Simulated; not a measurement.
Values are calculated unless marked as measured or tabulated.
Rn75+, 11 electrons, occupied as [Ne] 3s1.

Code: a radial shooting solver on a logarithmic mesh with Libxc functionals. Model: scalar-relativistic Kohn-Sham, LDA (Slater exchange, Perdew-Wang correlation), spin-polarised, spherical densities, finite nucleus; open shells are filled with parallel spins first (spin-orbit coupling, left out, can overturn this in heavy ions); Fermi nuclear charge, rms radius 5.6915 fm.

Energy parts (eV):
| part | energy |
|---|---|
| total | -431529.24 |
| kinetic | 517471.83 |
| electron-nucleus | -973331.58 |
| Hartree | 28656.50 |
| exchange-correlation | -4326.00 |

Orbitals (lengths in bohr, moments of r in powers of bohr; <r^-3> diverges for s and p1/2; r(max) is where P^2 peaks; r(90%) holds 90 % of the orbital's charge):
| orbital | occ. | eigenvalue (eV) | r(90%) | <r^-3> | r(max) | <r> |
|---|---|---|---|---|---|---|
| 1s up | 1 | -105758.0 | 0.0277 | - | 0.009132 | 0.01504 |
| 1s down | 1 | -105751.4 | 0.0277 | - | 0.009132 | 0.01504 |
| 2s up | 1 | -24821.52 | 0.0971 | - | 0.05308 | 0.06247 |
| 2s down | 1 | -24815.12 | 0.0970 | - | 0.05309 | 0.06245 |
| 2p up | 3 | -22153.75 | 0.0928 | 36990 | 0.04445 | 0.05701 |
| 2p down | 3 | -22147.84 | 0.0928 | 37000 | 0.04445 | 0.05699 |
| 3s up | 1 | -10252.37 | 0.218 | - | 0.1429 | 0.1501 |
| 3s down | 0 | -10214.82 | 0.218 | - | 0.1427 | 0.1501 |
| 3p up | 0 | -9476.433 | 0.221 | 10800 | 0.1417 | 0.1493 |
| 3p down | 0 | -9440.016 | 0.221 | 10830 | 0.1415 | 0.1492 |
| 4s up | 0 | -5520.491 | 0.391 | - | 0.2814 | 0.2775 |
| 4s down | 0 | -5503.499 | 0.392 | - | 0.2819 | 0.2782 |

The highest occupied level is 3s up at -10252.4 eV. Spin moment in Bohr magnetons: 1. For comparison, the ionisation energy in NIST's Atomic Spectra Database is 10290 eV (theoretical). In exact Kohn-Sham theory the highest level is minus the ionisation energy, but local and semilocal functionals leave it too shallow, through self-interaction and a potential that decays too fast; potentials with the right tail come closer. The spin density at the nucleus is 70930 e/bohr^3 (1s 203, 2s -51, 3s 70779). The density falls to 0.001 e/bohr^3 at r = 0.42 bohr. Summed over all electrons, <r^2> = 0.05939 bohr^2, which gives a Langevin (diamagnetic) susceptibility term of -0.047 x 10^-6 cm^3/mol. The electron density at the nucleus is 4.01e+06 e/bohr^3 (large components only).

Time and hardware: the run behind this needed 0.1 s of wall time on one thread (processor not recorded).
